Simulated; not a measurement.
Relaxation path of BH3N (intended: SMILES [BH]N) (all coordinates scaled by 1.25). Calculation: frozen-core MP2/def2-TZVP, unrestricted.

SMILES: [BH]N
```xyz
5

B      0.9961    -0.6507     0.0222
N     -0.6064    -0.0378     0.0104
H      2.1584     0.2415    -0.0174
H     -0.9024     1.1960    -0.0295
H     -1.6458    -0.7490     0.0142
```
Charge 0, spin multiplicity 2.

Energy above the end point at the optimiser's evaluations (trial steps that it rejected included):

(evaluation, kcal/mol): (1, 89.70); (2, 21.50); (3, 2.72); (4, 0.17); (5, 0.05); (6, 0.00); (7, 0.00); (8, 0.00)

Distances along the way (Å):

| evaluation | B1–N2 | B1–H3 | N2–H4 |
|---|---|---|---|
| 1 | 1.72 | 1.47 | 1.27 |
| 2 | 1.54 | 1.29 | 1.11 |
| 3 | 1.34 | 1.21 | 0.98 |
| 5 | 1.38 | 1.19 | 1.01 |
| 6 | 1.38 | 1.19 | 1.01 |
| 8 | 1.38 | 1.19 | 1.01 |

Outcome: the intended bonds are there; minimum (Cs). <S²> of the reference = 0.76.
